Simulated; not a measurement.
Start from `CCC(=O)OC` and change one atom or group to get `CC[C](=O)[ZnH]`.

PBE0-D4/def2-TZVP geometries, multiplicity 1. Each molecule was computed in one conformer, which needn't be the lowest.

Scalar relativity is left out up to krypton.

| property | `CCC(=O)OC` |
| --- | --- |
| size of the dipole moment (B3LYP/def2-TZVPP) / D | 1.76 |
| LUMO energy (PBE0/def2-TZVPP) / eV | 0.44 |
| size of the dipole moment (ωB97M-V/def2-TZVPP) / D | 1.75 |
| LUMO energy (B3LYP/def2-TZVPP) / eV | 0.14 |
| HOMO–LUMO gap (ωB97M-V/def2-TZVPP) / eV | 12.97 |
| HOMO energy (PBE0/def2-TZVPP) / eV | -7.95 |

(1) Give the same properties after the change, and the shifts. (Best estimate.)

Results:

(1) The program gave:
| property | `CC[C](=O)[ZnH]` | shift |
| --- | --- | --- |
| size of the dipole moment (B3LYP/def2-TZVPP) / D | 2.56 | 0.80 |
| LUMO energy (PBE0/def2-TZVPP) / eV | -1.41 | -1.85 |
| size of the dipole moment (ωB97M-V/def2-TZVPP) / D | 2.60 | 0.85 |
| LUMO energy (B3LYP/def2-TZVPP) / eV | -1.68 | -1.82 |
| HOMO–LUMO gap (ωB97M-V/def2-TZVPP) / eV | 8.66 | -4.31 |
| HOMO energy (PBE0/def2-TZVPP) / eV | -6.13 | 1.82 |

With PBE0 the HOMO rises by 1.82 eV and the LUMO falls by 1.85 eV, so the gap narrows by about 3.67 eV. PBE moves the HOMO by 1.35 eV and ωB97M-V by 2.06 eV. Dipoles are sizes alone; their direction can turn.

B3LYP here is the variant with VWN-RPA as its local correlation; programs differ in this.

Positive LUMOs are unbound, so they and the gaps depend on the basis.

Wall times of runs on species here (11 to 14 atoms): PBE0-D4/def2-TZVPP single point (2 runs), 2.6 to 6.5 s each on 2 threads, plus one NVIDIA H100 GPU for one of the runs; PBE0-D4/def2-TZVP vibrational analysis, 2.1 min on one NVIDIA H100 GPU, with 2 threads. The processor was AMD EPYC 7R13 (where recorded). Some hosts and some GPUs were shared, and the program was a development build.
